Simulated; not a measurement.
Values are calculated unless marked as measured or tabulated.
All-electron atom: Cn in [Rn] 5f14 6d10 7s2 (a chosen configuration; the ground configuration is not known).

Level of theory: Dirac Kohn-Sham, OLYP, spin-unpolarised, spherical densities, finite nucleus; Fermi nuclear charge, rms radius 6.07 fm (estimated from 0.836 A^(1/3) + 0.57 fm) (a radial shooting solver on a logarithmic mesh with Libxc functionals).

Energy parts (eV):
part                       energy
total                 -1288985.30
kinetic                1839141.91
electron-nucleus      -3569063.82
Hartree                 460445.48
exchange-correlation    -19508.87

Orbitals (lengths in bohr, moments of r in powers of bohr; r(90%) holds 90 % of the orbital's charge):
\begin{tabular}{lrrrr}
orbital & occ. & eigenvalue (eV) & r(90%) & <1/r> \\ \hline
1s1/2 & 2 & -191314.9 & 0.0187 & 185.8 \\
2s1/2 & 2 & -38872.49 & 0.0652 & 49.80 \\
2p1/2 & 2 & -37911.70 & 0.0548 & 50.56 \\
2p3/2 & 4 & -27074.82 & 0.0728 & 28.75 \\
3s1/2 & 2 & -10407.54 & 0.159 & 17.44 \\
3p1/2 & 2 & -9927.497 & 0.151 & 17.52 \\
3p3/2 & 4 & -7308.412 & 0.184 & 11.72 \\
3d3/2 & 4 & -6545.713 & 0.163 & 11.62 \\
3d5/2 & 6 & -6097.598 & 0.171 & 10.76 \\
4s1/2 & 2 & -2965.220 & 0.329 & 7.413 \\
4p1/2 & 2 & -2728.493 & 0.326 & 7.351 \\
4p3/2 & 4 & -1982.480 & 0.386 & 5.377 \\
4d3/2 & 4 & -1611.751 & 0.383 & 5.211 \\
4d5/2 & 6 & -1491.109 & 0.399 & 4.902 \\
4f5/2 & 6 & -1004.165 & 0.381 & 4.690 \\
4f7/2 & 8 & -968.6603 & 0.388 & 4.575 \\
5s1/2 & 2 & -763.7245 & 0.639 & 3.423 \\
5p1/2 & 2 & -657.5557 & 0.653 & 3.325 \\
5p3/2 & 4 & -443.9542 & 0.773 & 2.559 \\
5d3/2 & 4 & -288.7206 & 0.832 & 2.356 \\
5d5/2 & 6 & -258.4558 & 0.869 & 2.228 \\
5f5/2 & 6 & -75.6048 & 1.06 & 1.854 \\
5f7/2 & 8 & -69.2551 & 1.08 & 1.805 \\
6s1/2 & 2 & -134.7512 & 1.31 & 1.516 \\
6p1/2 & 2 & -96.5769 & 1.41 & 1.404 \\
6p3/2 & 4 & -52.5555 & 1.76 & 1.070 \\
6d3/2 & 4 & -10.1200 & 2.51 & 0.7892 \\
6d5/2 & 6 & -6.8967 & 2.79 & 0.7200 \\
7s1/2 & 2 & -9.1016 & 3.64 & 0.5257 \\
\end{tabular}

The highest occupied level is 6d5/2 at -6.897 eV. Summed over all electrons, <r^2> = 78.08 bohr^2, which gives a Langevin (diamagnetic) susceptibility term of -61.8 x 10^-6 cm^3/mol.

Cost: the calculation behind this needed 0.27 s of wall time on one thread (processor not recorded).
